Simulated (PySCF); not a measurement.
# Excitation energy of Ac by level of theory

Ac [Rn] 6d1 7s2 (2D) → Ac [Rn] 5f1 6d1 7s1 (high-spin determinant), as a difference of total energies. All numbers are calculated (PySCF 2.14, the spin-free X2C one-electron Hamiltonian (Gaussian nucleus), in cc-pVDZ-X2C (9s8p6d4f1g, 100 functions)). Correlated levels: valence: [Xe] 4f14 5d10 frozen; valence and next inner shell: [Kr] 4d10 4f14 frozen. The calculations carry no spin-orbit coupling.

| method | excitation energy (eV) |
| --- | --- |
| UHF | 4.397 |
| LDA | 5.636 |
| PBE | 5.417 |
| PBE0 | 5.311 |
| MP2 (valence) | 5.233 |
| SCS-MP2 (valence) | 5.244 |
| MP2 (valence and next inner shell) | 5.307 |
| SCS-MP2 (valence and next inner shell) | 5.303 |

Task: How much does correlation contribute at MP2 (valence and next inner shell)?

Result: 5.307 − (4.397) = 0.910 eV, measured against UHF.

A first-order spin-orbit estimate (lowest level to lowest level, LS coupling) adds 0.018 eV.

The basis was made for the ground configuration and has no added diffuse functions, so the excitation energy can come out too high.

One determinant can mix LS terms or lose the atom's symmetry, so its energy needn't be that of a pure term.
